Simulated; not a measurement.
Polarisabilities and homonuclear dispersion coefficients (atomic units). Code: a radial shooting solver on a logarithmic mesh with Libxc functionals. Model: non-relativistic Kohn-Sham, LDA (Slater exchange, Perdew-Wang correlation), spin-unpolarised, spherical densities, point nucleus. Response by self-consistent Sternheimer equations with the Hartree and adiabatic LDA kernel. For heavy and open-shell atoms this level of theory can miss by tens of per cent. "Uncoupled" leaves out the induced potential. Quadrupole and octupole values are given only where no p, d or f shell is open. The Sternheimer factor gamma scales a distant field gradient at the nucleus by 1 - gamma.

[
 {"species": "Sb", "configuration": "[Kr] 4d10 5s2 5p3", "alpha1 (bohr^3)": "50.90", "alpha1, uncoupled": "80.25", "alpha2 (bohr^5)": "-", "alpha3 (bohr^7)": "-", "C6": "570.6", "C8": "-", "Sternheimer gamma": "-", "recommended alpha1": "43 +/- 2"},
 {"species": "K", "configuration": "[Ar] 4s1", "alpha1 (bohr^3)": "260.5", "alpha1, uncoupled": "326.8", "alpha2 (bohr^5)": "6401", "alpha3 (bohr^7)": "228800", "C6": "3313", "C8": "471100", "Sternheimer gamma": "-8.61", "recommended alpha1": "289.7 +/- 0.3"},
 {"species": "Nd+", "configuration": "[Xe] 4f4 6s1", "alpha1 (bohr^3)": "103.1", "alpha1, uncoupled": "155.6", "alpha2 (bohr^5)": "-", "alpha3 (bohr^7)": "-", "C6": "995.6", "C8": "-", "Sternheimer gamma": "-", "recommended alpha1": "-"},
 {"species": "Br", "configuration": "[Ar] 3d10 4s2 4p5", "alpha1 (bohr^3)": "22.24", "alpha1, uncoupled": "33.83", "alpha2 (bohr^5)": "-", "alpha3 (bohr^7)": "-", "C6": "180.4", "C8": "-", "Sternheimer gamma": "-", "recommended alpha1": "21 +/- 1"},
 {"species": "Rn", "configuration": "[Rn]", "alpha1 (bohr^3)": "35.86", "alpha1, uncoupled": "61.01", "alpha2 (bohr^5)": "338.9", "alpha3 (bohr^7)": "6278", "C6": "447.5", "C8": "21890", "Sternheimer gamma": "-288", "recommended alpha1": "35 +/- 2"},
 {"species": "La3+", "configuration": "[Xe]", "alpha1 (bohr^3)": "7.946", "alpha1, uncoupled": "13.78", "alpha2 (bohr^5)": "31.39", "alpha3 (bohr^7)": "207.5", "C6": "50.85", "C8": "1055", "Sternheimer gamma": "-64.5", "recommended alpha1": "-"},
 {"species": "Ti+", "configuration": "[Ar] 3d2 4s1", "alpha1 (bohr^3)": "44.14", "alpha1, uncoupled": "64.46", "alpha2 (bohr^5)": "-", "alpha3 (bohr^7)": "-", "C6": "273.6", "C8": "-", "Sternheimer gamma": "-", "recommended alpha1": "-"},
 {"species": "Cu", "configuration": "[Ar] 3d10 4s1", "alpha1 (bohr^3)": "41.62", "alpha1, uncoupled": "64.20", "alpha2 (bohr^5)": "431.6", "alpha3 (bohr^7)": "7334", "C6": "268.0", "C8": "13510", "Sternheimer gamma": "-7.43", "recommended alpha1": "46.5 +/- 0.5"}
]

Recommended values: Schwerdtfeger and Nagle, table of static dipole polarisabilities (2023 update), measured or computed.

Beside tabulated values, note that relativity, absent from the non-relativistic runs, is large for the heavy elements, and spin-unpolarised runs miss the spin-polarisation part of the exchange energy of open shells.

Timing: 8 timed runs behind this took 0.24 to 0.82 s of wall time each (median 0.41 s), on one thread (processor not recorded).
